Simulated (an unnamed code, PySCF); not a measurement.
This singlet lies 1.59 eV below the relaxed triplet at the level B3LYP/cc-pVTZ // PBE0-D3(BJ)/def2-TZVP (unnamed code).

Cartesian coordinates (Å):
SMILES: C([Si]Cl)=C
```xyz
7

C     -1.1533     0.1873     0.2406
C     -0.0187    -0.1593    -0.3775
Si     1.5491     0.3694     0.4892
Cl     2.9600    -0.3767    -0.8634
H     -2.1409    -0.0472    -0.1488
H     -1.1340     0.7328     1.1836
H     -0.0622    -0.7063    -1.3169
```
Charge 0, spin multiplicity 1.

**Question.** Estimate the HOMO, LUMO and dipole moment that PBE0-D3(BJ)/def2-TZVP (PySCF) returns for this input.

**Answer.** 
HOMO: -6.76 eV
LUMO: -2.66 eV
dipole moment: 2.42 D
